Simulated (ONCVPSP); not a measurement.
# PBE ONCV dataset for Fr (Z = 87), scalar-relativistic all-electron reference.

```
Element                 : Fr
Generator               : ONCVPSP 4.0.1
Type                    : optimised norm-conserving Vanderbilt (ONCV)
Functional              : PBE
Relativity              : scalar-relativistic
Frozen core             : [Xe] 4f14 5d10
Valence charge          : 9
Reference configuration : 6s2 6p6 7s1
Partial waves           : 6s+7s: rc 2.90 bohr, ncon 5, nbas 9, qcut 4.8 1/bohr, 2 projectors; 6p: rc 3.10 bohr, ncon 3, nbas 7, qcut 4.3 1/bohr, 2 projectors, debl 2.3 Ha; d scattering state at 0.2 Ha: rc 3.35 bohr, ncon 3, nbas 8, qcut 2.4 1/bohr, 3 projectors, debl 2 Ha
Local potential         : polynomial inside 2.80 bohr (lpopt 4, dvloc0 0 Ha)
Core correction         : polynomial model core, fcfact 0.75
```

In the d channel the program set the typed energies aside and used 0.050, 2.050, 4.050 Ha.

All-electron outer shells of the reference configuration (PBE, scalar-relativistic, ld1.x):

```csv
shell,level (eV),outermost node (bohr),outermost maximum (bohr)
6s,-28.45,0.88,1.58
6p,-12.21,1.01,1.93
7s,-2.17,2.12,4.58
```

What the tests gave:

```
Cutoffs needed             : 7.8 Ha and 9.2 Ha (the cutoffs (Ha) at which the residual kinetic energy of the hardest occupied pseudo-wave falls to 1 and 0.1 mHa per electron)
Ghost test                 : no bound ghost flagged; no localised positive-energy state flagged
Largest excitation error   : -32 meV (all-electron minus pseudo) for 6s2 6p5 7s1, out of 4 test configurations
rms error of d²Exc/dni dnj : 4.49 mHa without and 0.75 mHa with the model core
```

Generation and tests took about 4.8 s on one core of a shared server CPU.
